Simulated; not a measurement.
Relaxation of a periodic cell of 13 atoms, TiMo₄S₈ (surface 2H-MoS2 monolayer, adsorbate Ti), to a largest force component of 0.08 eV/Å in at most 25 steps.

These are results of an electronic-structure code, DFT PBEsol, scalar-relativistic, plane waves, PAW, not measurements. Settings: cutoff 420 eV, k mesh 2x2x1, fermi-dirac smearing 0.02 eV, spin collinear.

```xyz
13
Lattice="6.3600 0.0000 0.0000 -3.1800 5.5079 0.0000 0.0000 0.0000 16.1500" Properties=species:S:1:pos:R:3
Mo 0.000 0.000 2.575
S 1.590 0.918 4.150
S 1.590 0.918 1.000
Mo -1.590 2.754 2.575
S 0.000 3.672 4.150
S 0.000 3.672 1.000
Mo 3.180 0.000 2.575
S 4.770 0.918 4.150
S 4.770 0.918 1.000
Mo 1.590 2.754 2.575
S 3.180 3.672 4.150
S 3.180 3.672 1.000
Ti -0.047 3.547 6.870
```

Q: Where does it end, and by what steps?

A: The calculation hadn't finished when its time ran out. Limits of this set-up: coarse k mesh, slab without dipole correction. After 12 steps the energy has fallen by 1.521 eV; Ti13 moved furthest, 1.80 Å. Joined: Mo4–Ti13, S8–Ti13, S11–Ti13.

```
step  energy less start (eV)  largest force component (eV/Å)  accepted
   0                  0.0000                           1.225       yes
   1                 -0.2442                           1.283       yes
   2                 -0.4370                           0.140       yes
   3                 -0.4464                           0.096       yes
   4                 -0.4606                           0.108       yes
   5                 -0.4958                           0.177       yes
   6                 -0.5553                           0.255       yes
   7                 -0.6502                           0.339       yes
   8                 -0.7776                           0.469       yes
   9                 -0.9147                           0.538       yes
  10                 -1.0812                           0.551       yes
  11                 -1.2961                           0.560       yes
  12                 -1.5212                           0.704       yes
```

```xyz
13
Lattice="6.3600 0.0000 0.0000 -3.1800 5.5079 0.0000 0.0000 0.0000 16.1500" Properties=species:S:1:pos:R:3
Mo 0.084 0.066 2.667
S 1.635 1.020 4.234
S 1.638 1.007 1.098
Mo -1.482 2.823 2.681
S 0.149 3.824 4.211
S 0.075 3.764 1.119
Mo 3.214 0.118 2.624
S 4.836 0.917 4.245
S 4.848 1.001 1.128
Mo 1.683 2.835 2.655
S 3.293 3.729 4.255
S 3.282 3.739 1.128
Ti -1.041 2.572 5.724
```

The run took 9.8 min on 2 CPU threads of a shared host.
